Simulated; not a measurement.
Frontier orbitals of C2H6Cl2S2Si, SMILES `CS[Si](Cl)(Cl)SC`.

```json
{"atom": "C1", "x (Å)": "-2.232", "y (Å)": "-0.423", "z (Å)": "-1.278"}
{"atom": "S2", "x (Å)": "-1.406", "y (Å)": "0.535", "z (Å)": "0.025"}
{"atom": "Si3", "x (Å)": "0.581", "y (Å)": "0.540", "z (Å)": "-0.665"}
{"atom": "Cl4", "x (Å)": "0.822", "y (Å)": "1.702", "z (Å)": "-2.329"}
{"atom": "Cl5", "x (Å)": "1.126", "y (Å)": "-1.372", "z (Å)": "-1.189"}
{"atom": "S6", "x (Å)": "1.831", "y (Å)": "1.339", "z (Å)": "0.821"}
{"atom": "C7", "x (Å)": "1.646", "y (Å)": "0.056", "z (Å)": "2.098"}
{"atom": "H8", "x (Å)": "-2.140", "y (Å)": "0.076", "z (Å)": "-2.242"}
{"atom": "H9", "x (Å)": "-3.284", "y (Å)": "-0.471", "z (Å)": "-1.000"}
{"atom": "H10", "x (Å)": "-1.825", "y (Å)": "-1.431", "z (Å)": "-1.334"}
{"atom": "H11", "x (Å)": "0.609", "y (Å)": "-0.033", "z (Å)": "2.417"}
{"atom": "H12", "x (Å)": "2.256", "y (Å)": "0.383", "z (Å)": "2.940"}
{"atom": "H13", "x (Å)": "2.015", "y (Å)": "-0.902", "z (Å)": "1.736"}
```

Total charge 0; spin multiplicity 1. The geometry is a stationary point of PBE0-D4/def2-TZVP. It is one conformer, not always the lowest. Basis def2-TZVPP.

Orbital energies of one run (eV). Highest occupied ones, from the top: -9.71, -9.84, -10.97, -11.60, -11.70, -12.04, -12.49, -12.77, -13.48, -13.81, -14.36, -15.05, -15.14, -15.29. Empty: 1.89, 1.96, 2.66, 3.18, 3.39, 3.55.

Which functional gave them?
A. ωB97X-V
B. LC-ωPBE
C. PBE
D. r2SCAN0

A. HOMO energies: ωB97X-V -9.71, PBE -6.12, r2SCAN0 -7.53, LC-ωPBE -10.08 eV.

LC-ωPBE has ω = 0.4 bohr⁻¹.

Wall times of runs on this molecule (13 atoms): PBE0-D4/def2-TZVPP single point, 9 s; LC-wPBE/def2-TZVPP single point, 11 s; wB97X-V/def2-TZVPP single point, 11 s; PBE0-D4/def2-TZVP relaxation, 35 s; PBE0-D4/def2-TZVP vibrational analysis, 1.9 min. They ran on one NVIDIA H100 GPU, with 2 threads of AMD EPYC 7R13. The hosts and some GPUs were shared, and the program was a development build.
